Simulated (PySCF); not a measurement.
C₅H₉O₂ (doublet state).
Z-matrix (Å and degrees, GFN2-xTB geometry), rows numbered from 1:
```
C 
O   1  1.4139
C   2  1.3648  1  115.08
O   3  1.2221  2  121.94  1    -0.42
C   3  1.4322  2  113.02  1   179.58
C   5  1.4791  3  118.58  2   179.66
C   5  1.4802  3  121.30  2     0.75
H   1  1.0924  2  110.48  3    53.35
H   1  1.0872  2  106.43  3   173.52
H   1  1.0928  2  110.44  3   -66.61
H   6  1.0869  5  110.07  3    -2.81
H   6  1.0919  5  110.59  3  -124.11
H   6  1.0926  5  110.61  3   117.80
H   7  1.0882  5  110.84  3  -156.83
H   7  1.0940  5  110.12  3    83.87
H   7  1.0879  5  110.76  3   -34.02
```

The hyperfine couplings belong to this conformer and change with its torsions.

The species is `COC(=O)[C](C)C` [radical].

Method used: UKS B3LYP, pcH-1 on C H O, non-relativistic, mean-field spin-orbit, GIAO (PySCF 2.14.0). The structure is a single GFN2-xTB conformer in the gas phase; no vibrational or solvent corrections. A GFN2-xTB geometry isn't a minimum of the functional, and hyperfine couplings can be far from their values at a DFT geometry. No stability test was run, so a lower SCF solution isn't excluded.

(1) Where do the isotropic ENDOR lines of H11 (×6) and H8/H9/H10 fall at 3356.1 mT, to first order?

(2) Which pairs are centred on the nuclear Larmor frequency, and which on half the coupling?

## Answers

(1) For S = 1/2 in fast tumbling each set of equivalent nuclei gives two lines, ν± = |νn ± a/2| to first order, with νn = g_N μN B/h and μN/h = 7.62259 MHz/T.

| nuclei | isotope | g_N | νn (MHz) | a_iso (MHz) | lower line (MHz) | upper line (MHz) |
| --- | --- | --- | --- | --- | --- | --- |
| H11 (×6) | 1H | 5.5857 | 142.89 | 62.87 | 111.46 | 174.33 |
| H8/H9/H10 | 1H | 5.5857 | 142.89 | 4.70 | 140.54 | 145.25 |

(2) Centred on νn, since |a| < 2νn: H11 (×6) and H8/H9/H10. No pair has |a| > 2νn.

Class means assume fast exchange of nuclei equivalent by connectivity; if that motion is slow, each nucleus keeps its own coupling. The six 1H nuclei of mean +62.9 MHz run from 2.5 to 122.2 MHz in the frozen geometry. The three 1H nuclei of mean +4.7 MHz run from 0.1 to 8.5 MHz in the frozen geometry.

Largest spin populations (Mulliken): C5 (+0.81), O4 (+0.19), C6 (-0.07) and C7 (-0.06). The angles at C5 add up to 360.0°, so it is planar.

The PySCF run behind this (16 atoms in its input) took 59 s (wall time) on one thread of Arm Neoverse V1, with a peak memory of 0.97 GiB. The host was shared, so the time is rough.
